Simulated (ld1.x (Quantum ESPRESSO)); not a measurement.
**Before and after: PAW potential for Po**

polonium, PAW, made with ld1.x (Quantum ESPRESSO) 7.5 (PBE, scalar-relativistic). Core [Xe] 4f14, reference 5d10 6s2 6p4. Waves: 6s (bound): rcut 2.00, rcutus 2.15 bohr; 6s channel at 2.05 Ry: rcut 2.00, rcutus 2.15 bohr; 6p (bound): rcut 1.85, rcutus 2.20 bohr; 6p channel at 4.05 Ry: rcut 1.85, rcutus 2.20 bohr; 5d (bound): rcut 1.35, rcutus 1.85 bohr; 5d channel at -1.3 Ry: rcut 1.35, rcutus 1.85 bohr. Local part: all-electron potential smoothed inside 1.95 bohr (lloc = -1). Core correction: a·sin(br)/r model core, default radius (ld1.x builds one for every PAW set, though the input has nlcc=.false.). Augmentation charge: BESSEL, radius 1.40 bohr.

All-electron outer shells of the reference configuration (PBE, scalar-relativistic, ld1.x):

```json
{"shell": "5s", "level (eV)": "-171.91", "outermost node (bohr)": "0.43", "outermost maximum (bohr)": "0.76"}
{"shell": "5p", "level (eV)": "-106.19", "outermost node (bohr)": "0.47", "outermost maximum (bohr)": "0.83"}
{"shell": "5d", "level (eV)": "-33.23", "outermost node (bohr)": "0.50", "outermost maximum (bohr)": "0.99"}
{"shell": "6s", "level (eV)": "-16.91", "outermost node (bohr)": "0.96", "outermost maximum (bohr)": "1.79"}
{"shell": "6p", "level (eV)": "-5.62", "outermost node (bohr)": "1.11", "outermost maximum (bohr)": "2.30"}
```

Change: core correction a·sin(br)/r model core inside 1.46 bohr.

Cutoffs: the cutoffs (Ry, on a coarse ladder) from which the occupation-weighted sum of valence levels, in a spherical-Bessel basis at the reference potential, stays within 10 and 1 mRy of its value at 400 Ry; they do not see the model core or the augmentation charge, which bear on the density cutoff. Errors are all-electron minus pseudo energies relative to the spin-unpolarised reference configuration.

Task: Predict the effect on cutoff, ghosts and configuration errors.

Result: The potential gets harder (35 Ry and 60 Ry → 35 Ry and 70 Ry); of the 7 tests that both files solve, the error grows in 3 and shrinks in 0 by more than 15 % and 0.3 meV (median size 4.2 → 4.1 meV); neither file shows a bound ghost. The default core radius of the base comes out at 0.81 bohr. A wider model core is smoother and lowers the density cutoff, which this test does not measure.

| quantity | base | changed |
| --- | --- | --- |
| cutoff, loose | 35 Ry | 35 Ry |
| cutoff, tight | 60 Ry | 70 Ry |
| bound ghosts | none | none |
| error for 5d10 6s2 6p3, meV [ΔE 9.21 eV] | -3.7 | -4.1 |
| error for 5d10 6s2 6p2, meV [ΔE 26.20 eV] | -10 | -12 |
| error for 5d10 6s2 6p1, meV [ΔE 51.71 eV] | -21 | -25 |
| error for 5d10 6s2 6p3.5, meV [ΔE 3.69 eV] | -1.5 | -1.7 |
| error for 5d9 6s2 6p4, meV [ΔE 39.72 eV] | +47 | +60 |
| error for 5d10 6s0 6p6, meV [ΔE 23.23 eV] | -4.2 | -3.6 |
| error for 5d10 6s2 6p4.3, meV [ΔE -1.38 eV] | +0.6 | +0.6 |
| s: phases at 2.40 bohr within 0.05 rad from the reference energy up to (Ry; the scan ends near 5) | to the end of the scan | to the end of the scan |
| p: phases at 2.40 bohr within 0.05 rad from the reference energy up to (Ry; the scan ends near 5) | to the end of the scan | to the end of the scan |
| d: phases at 2.40 bohr within 0.05 rad from the reference energy up to (Ry; the scan ends near 5) | to the end of the scan | to the end of the scan |
| lowest overlap eigenvalue by channel | s 0.40, p 0.57, d 0.30 | s 0.40, p 0.57, d 0.30 |

Cost: of two timed runs behind this, the shorter needed 2.4 s of wall time and the longer 3.6 s, on one thread (processor not recorded).
